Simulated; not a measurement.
Harmonic frequencies (cm⁻¹) at PBE0-D4/def2-TZVP from the program: 121, 158, 442, 459, 553, 649, 668, 754, 848, 946, 1085, 2231, 2243, 2394, 2414.

Each molecule was computed in one conformer, which needn't be the lowest.

Task: Which molecule is it?
A. `BC=O`
B. `[NH2][GaH][SeH]`
C. `C1S[SiH2][Se]1`
D. `P[SiH2]Cl`

Result: D.

Wall-clock times of runs on species here: PBE0-D4/def2-TZVP vibrational analysis (4 runs), 29 s to 1.9 min each. They ran on 2 to 4 threads of Arm Neoverse V1 or Arm Neoverse V2 (where recorded). Some shared hosts; development build.
